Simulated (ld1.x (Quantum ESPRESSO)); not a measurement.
**Cutoff test, titanium, TM**

Ti (Z = 22), norm-conserving Troullier–Martins (Kleinman–Bylander form), made with ld1.x (Quantum ESPRESSO) 7.5 (PBEsol, scalar-relativistic). Core [Ne], reference 3s2 3p6 3d2 4s2 4p0. Waves: 3s (bound): rc 1.50 bohr; 3p (bound): rc 1.75 bohr; 3d (bound): rc 2.25 bohr. Local part: the d channel. Core correction: full core density, not smoothed (it rises at the typed radius of 1.40 bohr, so ld1.x skipped the fit).

Occupied shells without a wave of their own: 4s. They enter only through the test configuration that unscreens the potential, and ld1.x also counts them in the model core charge.

The pseudo-atom Hamiltonian at the reference potential is diagonalised in spherical Bessel functions j_l(qr) that vanish at 20 bohr, with q² up to the cutoff. All-electron valence levels (Ry): 3s -4.5900, 4s -0.3291, 3p -2.8499, 4p -0.1065, 3d -0.3142.

Question: How do the lowest levels (Ry) of each channel move with the cutoff, and are there ghosts?

Answer:

| cutoff (Ry) | s #1 | s #2 | p #1 | p #2 | d #1 | f #1 | f #2 | Σ f·Δε (mRy) |
| --- | --- | --- | --- | --- | --- | --- | --- | --- |
| 8 | -4.4721 | -0.2883 | -1.6504 | -0.0503 | 0.0396 | 0.1051 | 0.2241 | 8255.1 |
| 15 | -4.5472 | -0.3167 | -2.5372 | -0.0790 | 0.0269 | 0.1051 | 0.2241 | 2701.8 |
| 30 | -4.5769 | -0.3427 | -2.8362 | -0.0927 | -0.2450 | 0.1051 | 0.2241 | 252.1 |
| 45 | -4.5879 | -0.3452 | -2.8495 | -0.0945 | -0.3122 | 0.1051 | 0.2241 | 11.2 |
| 70 | -4.5894 | -0.3454 | -2.8498 | -0.0945 | -0.3141 | 0.1051 | 0.2241 | 2.4 |
| 100 | -4.5900 | -0.3454 | -2.8499 | -0.0945 | -0.3142 | 0.1051 | 0.2241 | 0.2 |
| 400 | -4.5900 | -0.3454 | -2.8499 | -0.0945 | -0.3142 | 0.1051 | 0.2241 | 0.0 |

Result: no extra level below or beside the all-electron valence levels (s, p, d, f tested); 10 mRy is reached at 50 Ry and 1 mRy at 80 Ry.

ld1.x takes every shell without a wave as core, so the model core holds the 4s electrons as well and exchange and correlation see them twice. This cancels in the reference configuration, but the file is broken for other ones, and its errors say nothing about a proper core correction. Its largest configuration-test error is -3295 meV.

Cost: the run behind this took 1.2 s of wall time on one thread (processor not recorded).
